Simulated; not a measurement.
Results of a calculation; reference values are marked as such.
Ionisation ladder of radon, from Rn to Rn8+. Each ion is in the ground configuration listed by NIST, and IE = E(next ion) - E(this ion). Code: a radial shooting solver on a logarithmic mesh with Libxc functionals. Model: scalar-relativistic Kohn-Sham, r2SCAN, spin-unpolarised, spherical densities, finite nucleus; meta-GGA in the generalised Kohn-Sham scheme; Fermi nuclear charge, rms radius 5.6915 fm.

species,configuration,"IE, Delta-SCF (eV)",-e(HOMO) (eV),HOMO,<r> HOMO (bohr),"IE, NIST (eV)",kind,error (eV)
Rn,[Rn],12.085,8.047,6p,2.47,10.749,exp.,+1.337
Rn+,[Hg] 6p5,20.693,16.275,6p,2.34,19.0,theory,+1.703
Rn2+,[Hg] 6p4,29.946,25.237,6p,2.24,29,semi-emp.,+0.546
Rn3+,[Hg] 6p3,39.703,34.768,6p,2.15,37,theory,+2.803
Rn4+,[Hg] 6p2,49.839,44.740,6p,2.08,53,theory,-3.061
Rn5+,[Hg] 6p1,60.215,55.030,6p,2.01,64,theory,-3.785
Rn6+,[Hg],91.408,85.159,6s,1.68,88,theory,+3.408
Rn7+,[Xe] 4f14 5d10 6s1,104.11,97.782,6s,1.64,102,theory,+2.1
Rn8+,[Xe] 4f14 5d10,157.65,147.45,5d,1.03,154,theory,+3.7

Reference values: NIST Atomic Spectra Database (exp. = measured, semi-emp. = semi-empirical, theory = theoretical value adopted there). Errors are taken from the NIST values before rounding. The ionisation energy per charge of the ion left behind rises most, in proportion, at Rn8+ ([Xe] 4f14 5d10), from 13.014 to 17.517 eV. Spin polarisation and multiplet splitting are left out, so open shells lie too high by an amount that depends on their filling. Spin-orbit splitting is averaged out at the scalar-relativistic level.

Beside tabulated values, note that spin-unpolarised runs miss the spin-polarisation part of the exchange energy of open shells, and scalar-relativistic runs lack spin-orbit coupling.

Time and hardware: 10 timed runs behind this took 0.15 to 5.4 s of wall time each (median 0.17 s), on one thread (processor not recorded).
